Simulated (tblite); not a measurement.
C9H10O.
Atom-mapped SMILES: `[CH3:1]/[CH:2]=[C:3]1/[CH:4]=[CH:5][C:6]([C:7]([CH3:8])=[O:9])=[CH:10]1` (hydrogens: H11, H12, H13 on C1; H14 on C2; H15 on C4; H16 on C5; H17, H18, H19 on C8; H20 on C10)

Computed with GFN2-xTB (tblite), gas phase: L-BFGS steps from a force-field or distance-geometry start until the largest atomic force falls under 0.01 eV/Å.

Step 4: E = -772.0225 eV
```
atom  x, y, z in Å  |  force x, y, z in eV/Å
C1      2.6125    1.0908    1.9258   -0.046   0.022   0.003
C2      2.1748   -0.1677    1.2815    0.036  -0.057   0.018
C3      1.0870   -0.3383    0.5148   -0.091  -0.018  -0.058
C4      0.6756   -1.5950   -0.1076   -0.014  -0.033   0.012
C5     -0.4611   -1.3792   -0.7909   -0.002  -0.071  -0.028
C6     -0.8394    0.0240   -0.6521   -0.116   0.006  -0.060
C7     -2.0025    0.7056   -1.2330    0.045   0.091   0.062
C8     -2.9379   -0.1216   -2.0813   -0.023   0.032   0.007
O9     -2.2000    1.8886   -1.0386   -0.016  -0.016  -0.012
C10     0.0861    0.6401    0.1314    0.064   0.002   0.019
H11     1.9496    1.9245    1.7179   -0.053  -0.042  -0.051
H12     3.6111    1.3425    1.5756    0.109   0.026   0.038
H13     2.6629    0.9474    3.0041    0.068  -0.003   0.050
H14     2.8054   -1.0327    1.4536    0.052   0.038   0.044
H15     1.2111   -2.5251   -0.0087   -0.038   0.134   0.002
H16    -1.0102   -2.1145   -1.3496   -0.043   0.043  -0.028
H17    -2.4036   -0.5301   -2.9356    0.028  -0.066   0.029
H18    -3.3571   -0.9364   -1.4952    0.068  -0.046  -0.007
H19    -3.7469    0.5113   -2.4368   -0.018   0.010  -0.016
H20     0.0772    1.6765    0.4135   -0.011  -0.053  -0.023
```

Step 5: E = -772.0250 eV
```
atom  x, y, z in Å  |  force x, y, z in eV/Å
C1      2.6130    1.0924    1.9260   -0.027  -0.030   0.001
C2      2.1762   -0.1676    1.2841   -0.021  -0.058  -0.049
C3      1.0879   -0.3378    0.5155   -0.080  -0.044  -0.049
C4      0.6730   -1.5934   -0.1067   -0.022  -0.026  -0.020
C5     -0.4626   -1.3799   -0.7933   -0.009  -0.030   0.003
C6     -0.8423    0.0238   -0.6532    0.024  -0.003   0.018
C7     -2.0038    0.7073   -1.2318    0.046   0.037   0.016
C8     -2.9381   -0.1199   -2.0811   -0.008  -0.002   0.008
O9     -2.2004    1.8899   -1.0388   -0.026   0.046   0.007
C10     0.0877    0.6381    0.1303   -0.042  -0.026  -0.038
H11     1.9469    1.9217    1.7153   -0.042  -0.013  -0.036
H12     3.6131    1.3424    1.5789    0.096   0.042   0.015
H13     2.6663    0.9469    3.0036    0.044   0.013   0.069
H14     2.8079   -1.0315    1.4552    0.050   0.023   0.049
H15     1.2106   -2.5200   -0.0084   -0.011   0.058   0.005
H16    -1.0139   -2.1144   -1.3525   -0.011   0.052  -0.007
H17    -2.4032   -0.5334   -2.9328    0.034  -0.032   0.012
H18    -3.3528   -0.9378   -1.4967    0.035  -0.036   0.016
H19    -3.7474    0.5119   -2.4373   -0.021   0.001  -0.019
H20     0.0769    1.6722    0.4121   -0.009   0.029  -0.002
```

Step 6: E = -772.0263 eV
```
atom  x, y, z in Å  |  force x, y, z in eV/Å
C1      2.6131    1.0925    1.9261    0.000  -0.035   0.002
C2      2.1766   -0.1685    1.2847   -0.072  -0.040  -0.088
C3      1.0869   -0.3385    0.5148    0.010  -0.028   0.016
C4      0.6712   -1.5928   -0.1064   -0.040  -0.025  -0.045
C5     -0.4638   -1.3807   -0.7946   -0.009   0.002   0.021
C6     -0.8430    0.0236   -0.6532   -0.009  -0.016  -0.015
C7     -2.0040    0.7088   -1.2310    0.031   0.035  -0.002
C8     -2.9382   -0.1191   -2.0809    0.001  -0.018   0.005
O9     -2.2010    1.8916   -1.0387   -0.015   0.021   0.010
C10     0.0876    0.6365    0.1288   -0.028   0.038   0.002
H11     1.9445    1.9201    1.7131   -0.014  -0.020  -0.019
H12     3.6156    1.3430    1.5811    0.040   0.034   0.013
H13     2.6690    0.9469    3.0045    0.023   0.022   0.039
H14     2.8103   -1.0304    1.4570    0.038   0.011   0.042
H15     1.2101   -2.5163   -0.0080    0.017  -0.011   0.008
H16    -1.0162   -2.1135   -1.3542   -0.006   0.040  -0.007
H17    -2.4025   -0.5358   -2.9310    0.031  -0.006   0.010
H18    -3.3498   -0.9393   -1.4972    0.020  -0.018   0.024
H19    -3.7480    0.5123   -2.4379   -0.006  -0.018  -0.013
H20     0.0765    1.6704    0.4114   -0.009   0.034  -0.003
```

Step 7: E = -772.0270 eV
```
atom  x, y, z in Å  |  force x, y, z in eV/Å
C1      2.6133    1.0920    1.9261    0.008  -0.028  -0.003
C2      2.1757   -0.1696    1.2837   -0.009  -0.012  -0.035
C3      1.0861   -0.3395    0.5145   -0.006  -0.003   0.008
C4      0.6697   -1.5930   -0.1069   -0.022  -0.019  -0.033
C5     -0.4648   -1.3810   -0.7950   -0.027   0.020   0.012
C6     -0.8438    0.0230   -0.6537    0.021   0.028   0.012
C7     -2.0037    0.7103   -1.2307   -0.002   0.007  -0.024
C8     -2.9381   -0.1188   -2.0806    0.008  -0.016   0.004
O9     -2.2016    1.8928   -1.0385   -0.004   0.015   0.013
C10     0.0873    0.6366    0.1283   -0.040  -0.010  -0.013
H11     1.9429    1.9188    1.7116    0.013  -0.034  -0.003
H12     3.6176    1.3439    1.5826   -0.012   0.018   0.014
H13     2.6708    0.9472    3.0058    0.005   0.021  -0.001
H14     2.8122   -1.0296    1.4587    0.014   0.010   0.025
H15     1.2102   -2.5144   -0.0077    0.025  -0.046   0.006
H16    -1.0176   -2.1123   -1.3553   -0.011   0.022  -0.014
H17    -2.4015   -0.5373   -2.9298    0.025   0.009   0.011
H18    -3.3477   -0.9405   -1.4970    0.013  -0.001   0.025
H19    -3.7485    0.5122   -2.4385    0.008  -0.034  -0.005
H20     0.0762    1.6699    0.4109   -0.009   0.052   0.002
```

Problem. Estimate the geometry and energy of step 8. (The exact step hangs on the optimiser's Hessian estimate; all steps are aligned on step 7, rigid shifts and turns removed.)

Solution. E = -772.0274 eV, largest force 0.046 eV/Å
```
atom  x, y, z in Å  |  force x, y, z in eV/Å
C1      2.6134    1.0912    1.9260    0.014  -0.017  -0.004
C2      2.1754   -0.1705    1.2826    0.011   0.007  -0.006
C3      1.0852   -0.3401    0.5142    0.005  -0.001   0.010
C4      0.6688   -1.5936   -0.1078   -0.003  -0.012  -0.013
C5     -0.4657   -1.3810   -0.7949   -0.029   0.023   0.003
C6     -0.8439    0.0234   -0.6538   -0.006   0.023  -0.007
C7     -2.0034    0.7112   -1.2309   -0.019   0.003  -0.022
C8     -2.9379   -0.1190   -2.0804    0.016  -0.011   0.005
O9     -2.2020    1.8936   -1.0382    0.000   0.002   0.008
C10     0.0865    0.6365    0.1279   -0.006   0.025   0.018
H11     1.9425    1.9176    1.7109    0.019  -0.035   0.002
H12     3.6185    1.3448    1.5835   -0.034   0.006   0.012
H13     2.6718    0.9478    3.0064   -0.004   0.015  -0.022
H14     2.8134   -1.0290    1.4600    0.003   0.003   0.012
H15     1.2106   -2.5143   -0.0075    0.015  -0.043   0.000
H16    -1.0183   -2.1112   -1.3560   -0.019   0.012  -0.020
H17    -2.4005   -0.5378   -2.9291    0.022   0.012   0.012
H18    -3.3466   -0.9411   -1.4964    0.013   0.006   0.023
H19    -3.7486    0.5114   -2.4389    0.010  -0.039  -0.003
H20     0.0758    1.6707    0.4107   -0.008   0.022  -0.006
```

The energy changes by -0.0004 eV. The first-order estimate −F·Δx gives -0.0006 eV and the mean of the old and new forces, exact on a quadratic surface, -0.0004 eV. The step makes an angle of 45° with the force vector and moves no atom by more than 0.002 Å.

What follows is the cost of the whole relaxation. Time: 0.19 s. Hardware: one thread of an Arm Neoverse V2, on a shared host.
